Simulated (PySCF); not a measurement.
Problem. Write Cartesian coordinates for [RuCp(CO)2(PH3)]+, `[O+]#[C-]->[Ru+2]1234(<-[PH3])(<-[C-]#[O+])<-[cH]5[cH]->1[cH]->2[cH-]->3[cH]->45` as optimised with PBE0-D3(BJ)/def2-SVP. (Charge +1 and singlet state.)

Solution. 
```
atom  x, y, z in Å
Ru1    0.1316    0.2826   -0.3504
C2    -1.1073    0.3210    1.5103
C3    -0.0920    1.3320    1.5993
C4     1.1754    0.6908    1.5726
C5     0.9590   -0.7244    1.4662
C6    -0.4490   -0.9407    1.4453
H7    -2.1836    0.4843    1.5473
H8    -0.2632    2.4045    1.6919
H9     2.1432    1.1874    1.6419
H10    1.7289   -1.4948    1.4645
H11   -0.9424   -1.9123    1.3987
C12    1.7007    0.4197   -1.3971
O13    2.6711    0.5118   -1.9827
C14   -0.7191    1.6489   -1.3422
O15   -1.2389    2.4982   -1.8915
P16   -0.7140   -1.3338   -1.7776
H17   -2.0854   -1.6569   -1.6386
H18   -0.1329   -2.6225   -1.7018
H19   -0.6449   -1.1023   -3.1717
```

Orientation and origin are arbitrary. Atoms count from 1 in this order. Ru1 (ruthenium bonded to 7 C and P) has angles from 37.0° to 156.8°. The 7 C–Ru bonds span 1.891 Å (Ru1–C14) to 2.249 Å (Ru1–C6), a spread of 0.358 Å. P16 (phosphorus bonded to Ru and 3 H) is distorted tetrahedral (angles from 100.5° to 118.4°).

Bonds between heavy atoms (Å): Ru1–C2 2.236, Ru1–C3 2.225, Ru1–C4 2.226, Ru1–C5 2.236, Ru1–C6 2.249, Ru1–C12 1.891, Ru1–C14 1.891, Ru1–P16 2.316, C2–C3 1.436, C2–C6 1.425, C3–C4 1.421, C4–C5 1.436, C5–C6 1.425, C12–O13 1.137, C14–O15 1.137.

Theory: PBE0-D3(BJ)/def2-SVP geometry optimisation, gas phase, def2 core potentials past Kr in PySCF.

Point group: Cs (tolerance 0.08 Å). Stationary, but not proved a minimum. Torsions: Ru1–C2–C3–Ru1 0°, Ru1–C2–C6–Ru1 0°, Ru1–C3–C4–Ru1 0°, Ru1–C4–C5–Ru1 0°, Ru1–C5–C6–Ru1 0°.

Cost: the PBE0-D3(BJ)/def2-SVP geometry optimisation behind this (19 atoms in its input) took 10 min of wall time on one thread of Arm Neoverse V2, with a peak memory of 1.4 GiB. The host was shared with other jobs, which can slow a run.
